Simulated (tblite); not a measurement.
C6H5, charge +1, singlet, geometry from GFN2-xTB (a state made from the parent by changing its charge); GFN1-xTB (tblite).

Input for tblite:
```
$ tblite run mol.xyz --method gfn1 --charge 1 --spin 0 --grad --json tblite.json --no-restart

# file mol.xyz
11

C     -1.20625571     0.30686346     0.01768822
C     -0.47037511     1.40125300     0.00954867
C      0.89466640     1.01448359    -0.01054969
C      1.25177523    -0.31844333    -0.01835571
C      0.30117292    -1.31869719    -0.00698579
C     -1.08274824    -1.00614870     0.01322593
H     -0.76997613     2.43505510     0.01592288
H      1.62193312     1.81476787    -0.01917587
H      2.30089124    -0.58533149    -0.03373968
H      0.55764352    -2.36923774    -0.01278488
H     -1.83990468    -1.77111870     0.02234774
```

Task: Predict the main parts of the log of this tblite run.

Result: 
```
xTB calculator
 | screened Coulomb repulsion
 | Coulomb electrostatics
 |  * isotropic Klopman-Ohno-Mataga-Nishimoto electrostatics
 |  * onsite third-order electrostatics
 | DFT-D3(BJ) dispersion correction

halogen bonding energy    0.0000000000000E+00 Eh
repulsion energy          3.1218067556013E-01 Eh
dispersion energy        -4.2316139189340E-03 Eh
number of electrons       2.8000000000000E+01 e
integral cutoff           1.9731147476801E+01 bohr

------------------------------------------------------------
  cycle        total energy    energy error   density error
------------------------------------------------------------
      1     -14.74798914527  -1.5055938E+01   6.6346446E-01
      2     -14.76930063233  -2.1311487E-02   3.9005737E-01
      3     -14.72316066096   4.6139971E-02   1.5676678E-01
      4     -14.78186951908  -5.8708858E-02   9.2530562E-03
      5     -14.78201986321  -1.5034413E-04   2.2905900E-03
      6     -14.78203080354  -1.0940325E-05   4.1595216E-04
      7     -14.78203109651  -2.9296972E-07   2.4078132E-04
      8     -14.78203112967  -3.3164198E-08   4.3115949E-05
      9     -14.78203113202  -2.3505287E-09   5.1952944E-06
------------------------------------------------------------

electronic energy        -1.5089980193661E+01 Eh
total energy             -1.4782031132020E+01 Eh

Post processing:
 | Mayer-Wiberg bond orders

[Info] Tight-binding results written to 'tblite.txt'
[Info] JSON dump of results written to 'tblite.json'
```
